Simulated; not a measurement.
`BB(C)Cl` + H–F → `BB(C)F` + HCl at 600 K and 1 bar (ligand exchange at a B–Cl bond).

Calculated with an electronic-structure code (gas phase, PBE0-D4/def2-TZVP geometries, no zero-point term in ΔE). CCSD(T)/CBS adds triple-zeta CCSD(T) − MP2 to the extrapolated MP2 energy (def2 sets, frozen cores). This one scheme is used for every species.

```csv
species,CCSD(T)/CBS energy (Eh),H − E (kJ/mol),S (J/(mol·K))
`BB(C)Cl`,-550.43734,213.9,402.6
H–F,-100.39570,42.3,194.0
`BB(C)F`,-190.46407,215.7,392.5
HCl,-460.38127,35.4,207.2
```

H − E and S are ideal-gas, rigid-rotor, harmonic terms from PBE0-D4/def2-TZVP, for one conformer and one mirror image of each species. 1 Eh = 2625.50 kJ/mol, R = 8.31446 J/(mol·K).

**Question.** By hand: ΔE, ΔH, ΔS and ΔG.

**Answer.** ΔE = (-190.46407) + (-460.38127) − (-550.43734) − (-100.39570) = -0.01230 Eh = -32.3 kJ/mol. Δ(H − E) = 215.7 + 35.4 − 213.9 − 42.3 = -5.1, so ΔH = -37.4 kJ/mol. ΔS = 392.5 + 207.2 − 402.6 − 194.0 = 3.1 J/(mol·K). ΔG = -37.4 − 600 × (3.1)/1000 = -39.3 kJ/mol.

**Question.** By hand: the equilibrium constant, and the temperature at which ΔG would vanish if ΔH and ΔS stayed fixed.

**Answer.** log₁₀ K = −ΔG/(RT ln 10) = 3.4. ΔH and −TΔS have one sign here, so there is no such temperature.

The number of gas molecules stays the same, so ΔS is small and ΔH decides. A doubt of 5 kJ/mol in ΔE shifts log₁₀ K by 0.4 here. Other conformers and mirror images would add mixing entropy, several J/(mol·K) or more a flexible species. Modes under 60 cm⁻¹, often nearly free rotors, make the harmonic entropy too high. These are equilibria of isolated gas molecules and say nothing of rates. Largest T1 diagnostic: 0.012 (customary marks: 0.02 for closed shells, 0.045 for open ones).

ΔS is within the doubt of such terms, so its sign, and with it that verdict, could turn.

Wall times of runs on species here (2 to 9 atoms): PBE0-D4/def2-TZVP relaxation (4 runs), 0.65 to 60 s each; PBE0-D4/def2-TZVP vibrational analysis (4 runs), 1.2 s to 2.2 min each. They ran on 2 threads of AMD EPYC 7B13 or Arm Neoverse V1 (where recorded). Some hosts were shared, so the times are rough. The program was a development build.
